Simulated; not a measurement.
One group Y is varied and pulled off as a radical: adamantane-like cage (HSi)3(YSi)O6. Gas-phase values, no solvent. Each species was relaxed from one start; no search for lower structures was made at this level. Strings in code marks are SMILES.

Computed with PBE-D3(BJ)/def2-SVP // B3LYP-D3(BJ)/def2-SVP. All candidates: neutral, multiplicity 1.

```
Property          Value
-------------  --------
HOMO           -6.60 eV
LUMO           -1.85 eV
HOMO–LUMO gap   4.75 eV
```

Task: Name which member has these values.
(A) adamantane-like cage (HSi)3(cyclopentylSi)O6
(B) adamantane-like cage (HSi)3(benzylSi)O6
(C) adamantane-like cage (HSi)3(phenylSi)O6
(D) adamantane-like cage (HSi)3(but-3-enylSi)O6

Result: C, adamantane-like cage (HSi)3(phenylSi)O6. The others give adamantane-like cage (HSi)3(cyclopentylSi)O6: -7.33 eV, 0.11 eV, 7.44 eV; adamantane-like cage (HSi)3(but-3-enylSi)O6: -6.37 eV, -0.75 eV, 5.62 eV; adamantane-like cage (HSi)3(benzylSi)O6: -5.99 eV, -1.15 eV, 4.83 eV
